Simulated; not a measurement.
An input meant for `CCCCCCCCCCCCP(=O)(O)O` (charge 0, singlet).

```yaml
crystal:
  periodic: [false, false, false]
  atoms:
    - {symbol: C, position_ang: [-13.147979, 0.727548, -1.002733]}
    - {symbol: C, position_ang: [-11.712429, -1.777964, -0.823758]}
    - {symbol: C, position_ang: [-8.920460, -1.528219, -0.068924]}
    - {symbol: C, position_ang: [-7.263991, -0.156442, -2.012134]}
    - {symbol: C, position_ang: [-4.478348, 0.115940, -1.248609]}
    - {symbol: C, position_ang: [-3.032541, -2.387844, -1.031075]}
    - {symbol: C, position_ang: [-0.183619, -2.098832, -0.570598]}
    - {symbol: C, position_ang: [0.508518, -0.875105, 1.965142]}
    - {symbol: C, position_ang: [3.346920, -0.858355, 2.558341]}
    - {symbol: C, position_ang: [4.951300, 0.748438, 0.760986]}
    - {symbol: C, position_ang: [7.753286, 0.796658, 1.478022]}
    - {symbol: C, position_ang: [9.363918, 2.389095, -0.325939]}
    - {symbol: P, position_ang: [12.653295, 2.522033, 0.607929]}
    - {symbol: O, position_ang: [13.330805, 3.526145, 3.177618]}
    - {symbol: O, position_ang: [13.532757, -0.429598, 0.142981]}
    - {symbol: O, position_ang: [13.917210, 4.129127, -1.738448]}
    - {symbol: H, position_ang: [-12.361477, 1.984989, -2.484209]}
    - {symbol: H, position_ang: [-15.168922, 0.420683, -1.464037]}
    - {symbol: H, position_ang: [-13.069451, 1.778004, 0.812768]}
    - {symbol: H, position_ang: [-11.836007, -2.791477, -2.663557]}
    - {symbol: H, position_ang: [-12.675726, -3.020729, 0.569233]}
    - {symbol: H, position_ang: [-8.786908, -0.525210, 1.778783]}
    - {symbol: H, position_ang: [-8.146581, -3.450278, 0.272784]}
    - {symbol: H, position_ang: [-7.383556, -1.171500, -3.853841]}
    - {symbol: H, position_ang: [-8.048183, 1.758818, -2.368182]}
    - {symbol: H, position_ang: [-3.501553, 1.331292, -2.660475]}
    - {symbol: H, position_ang: [-4.370964, 1.164001, 0.571496]}
    - {symbol: H, position_ang: [-3.855112, -3.558253, 0.510328]}
    - {symbol: H, position_ang: [-3.327808, -3.487736, -2.799290]}
    - {symbol: H, position_ang: [0.718909, -3.996195, -0.667305]}
    - {symbol: H, position_ang: [0.651794, -0.990527, -2.151047]}
    - {symbol: H, position_ang: [-0.499379, -1.898103, 3.501359]}
    - {symbol: H, position_ang: [-0.214613, 1.098391, 2.028928]}
    - {symbol: H, position_ang: [4.072879, -2.834394, 2.546630]}
    - {symbol: H, position_ang: [3.634002, -0.161476, 4.520603]}
    - {symbol: H, position_ang: [4.202522, 2.715718, 0.728722]}
    - {symbol: H, position_ang: [4.762083, 0.036033, -1.207613]}
    - {symbol: H, position_ang: [8.511470, -1.161446, 1.515370]}
    - {symbol: H, position_ang: [7.982037, 1.541640, 3.429095]}
    - {symbol: H, position_ang: [8.700268, 4.378906, -0.395197]}
    - {symbol: H, position_ang: [9.292476, 1.655083, -2.291301]}
    - {symbol: H, position_ang: [14.836524, -0.842706, 1.385895]}
    - {symbol: H, position_ang: [15.262634, 5.183847, -1.034743]}
basis:
  gaussian: {orbitals: def2-mTZVPP, fitting: {mean_field: def2-universal-jkfit}}
hamiltonian: {xc: {name: wB97X}}
output: {forces: true}
```

```sh
$ dft run in.yaml --threads 2 --pin off --events-out ev --progress --plain --max-ram 32768MiB --backend cuda --devices 0, --max-vram 18GiB
```

Shortened log:

```
Functional definition: wB97X
1745 factors; integrals over basis functions are off by at most 8.9e-1 eV
1745 factors; integrals over basis functions are off by at most 6.4e-5 eV
mean field evaluation 1: about -28077.3133 eV, gradient 1.4e2 eV
mean field evaluation 2: about -27002.7796 eV, gradient 3.0e2 eV
mean field evaluation 4: about -28067.5727 eV, gradient 1.0e2 eV
mean field evaluation 8: about -28136.8216 eV, gradient 5.8e0 eV
mean field evaluation 16: about -28138.0776 eV, gradient 2.2e-5 eV
mean field evaluation 32: about -28135.5985 eV, gradient 2.5e1 eV
mean field -28138.07764897 eV, -1034.0552809257 hartree, gradient 1.6e-5 eV, S^2 0.000000; 6 other end points of the search recorded, 0 dependent functions left out
reference -28138.07754390 eV, -1034.0552770645 hartree; 69, 69 occupied and 393, 393 virtual orbitals, 1745 factors
Total energy: -28138.07754390 eV, -1034.0552770645 hartree
Atom 0 force    -1.363383     2.952692    -0.119004 eV/Å
Atom 1 force    -2.126067    -2.674662    -0.923098 eV/Å
Atom 2 force     1.333675    -1.326573     3.175611 eV/Å
Atom 3 force    -1.666840     1.052721    -3.061444 eV/Å
Atom 4 force     1.764220     3.155444     0.680308 eV/Å
Atom 5 force    -1.933931    -3.062567    -0.290494 eV/Å
Atom 6 force     2.698790    -0.995438    -2.261483 eV/Å
Atom 7 force    -2.713549     1.334431     2.002095 eV/Å
Atom 8 force     1.698021    -1.783958     2.700871 eV/Å
Atom 9 force    -1.343337     1.725848    -2.784100 eV/Å
Atom 10 force     1.346433    -1.709439     2.768009 eV/Å
Atom 11 force    -1.156087     1.664751    -2.820692 eV/Å
Atom 12 force     1.665102    -0.065719     0.446777 eV/Å
Atom 13 force    -0.516835    -0.855090    -2.176770 eV/Å
Atom 14 force     2.688804     0.693110     3.341747 eV/Å
Atom 15 force     2.604150     1.727760     3.054813 eV/Å
Atom 16 force    -1.144697    -2.102741     2.330210 eV/Å
Atom 17 force     3.117082     0.264240     0.701688 eV/Å
Atom 18 force    -0.043526    -1.768566    -2.824249 eV/Å
Atom 19 force     0.225512     1.542092     3.160931 eV/Å
Atom 20 force     1.711698     1.859178    -2.354081 eV/Å
Atom 21 force    -0.074494    -1.821808    -3.057647 eV/Å
Atom 22 force    -1.235342     3.319684    -0.392747 eV/Å
Atom 23 force     0.145365     1.885189     3.012863 eV/Å
Atom 24 force     1.359174    -3.223577     0.368698 eV/Å
Atom 25 force    -1.610495    -1.882759     2.523790 eV/Å
Atom 26 force    -0.046555    -1.638995    -3.166151 eV/Å
Atom 27 force     1.342268     1.828051    -2.739291 eV/Å
Atom 28 force     0.451563     1.645216     3.072246 eV/Å
Atom 29 force    -1.411013     3.233055    -0.031651 eV/Å
Atom 30 force    -1.277073    -2.030127     2.635232 eV/Å
Atom 31 force     1.615578     1.903952    -2.466533 eV/Å
Atom 32 force     1.100944    -3.381484     0.053863 eV/Å
Atom 33 force    -1.143764     3.356840     0.212961 eV/Å
Atom 34 force    -0.407398    -1.370729    -3.221617 eV/Å
Atom 35 force     1.244210    -3.326034    -0.146410 eV/Å
Atom 36 force     0.262432     1.389405     3.273611 eV/Å
Atom 37 force    -1.225969     3.360607     0.127844 eV/Å
Atom 38 force    -0.285805    -1.431088    -3.253989 eV/Å
Atom 39 force     1.113145    -3.358489    -0.104756 eV/Å
Atom 40 force     0.046800     1.432171     3.271568 eV/Å
Atom 41 force    -3.341922     1.224138    -3.089936 eV/Å
Atom 42 force    -3.466882    -2.740736    -1.629591 eV/Å
Dipole moment:    -9.701039    -0.848582    -0.460868 e Å
```

In this input the coordinates are in bohr but typed as ångström. Self-consistency was reached. The result belongs to that input, not to the species as meant.

Timing: the run behind this (43 atoms in its input) took 17 s of wall time on one NVIDIA H100 GPU, with 2 threads of AMD EPYC 7R13. The host and GPU were shared, and the program was a development build.
